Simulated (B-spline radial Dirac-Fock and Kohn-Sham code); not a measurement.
These are calculated numbers from an atomic code on a B-spline grid; the model is ΔSCF Dirac-Fock with Breit, self-energy and vacuum polarisation, finite nucleus, configuration average. No correlation.

Q: Identify the element and charge state from the binding energies below (tabulated ground configuration; the least bound level is included).

```tsv
level	binding energy (eV)
2s	32779.8
3p1/2	8877.9
4p1/2	2999.7
4p3/2	2491.6
4d5/2	2061.1
5p1/2	1278.5
5d	957.9
```

A: Db³⁰⁺: Z = 105 with 75 electrons, [Xe] 4f14 5d7.

Q: An atom or ion in its tabulated ground configuration has these computed binding energies (the last is its least bound level). Which is it?

```csv
level,binding energy (eV)
2s,1796.6
2p1/2,1605.6
3s,268.3
3d3/2,77.64
3d5/2,76.61
4s,26.56
4p,11.53
```

A: Br: Z = 35 with 35 electrons, [Ar] 3d10 4s2 4p5.

Q: Identify the element and charge state from the binding energies below (tabulated ground configuration; the least bound level is included).

```
level  binding energy (eV)
2p1/2              11844.7
2p3/2              11129.9
   3s               5025.1
```

A: Gd⁵³⁺: Z = 64 with 11 electrons, [Ne] 3s1.

Q: Identify the element and charge state from the binding energies below (tabulated ground configuration; the least bound level is included).

| level | binding energy (eV) |
| --- | --- |
| K | 163103.8 |
| L1 | 39637.2 |
| L2 | 38773.7 |
| L3 | 31841.1 |
| M1 | 16035.2 |

A: Lr⁹¹⁺: Z = 103 with 12 electrons, [Ne] 3s2. The hydrogen-like estimate √(E/Ry) = 109.5 for the K level lies 6.5 above Z (screening lowers it, relativity raises it); the outermost level, at 16035.2 eV, fixes the charge.
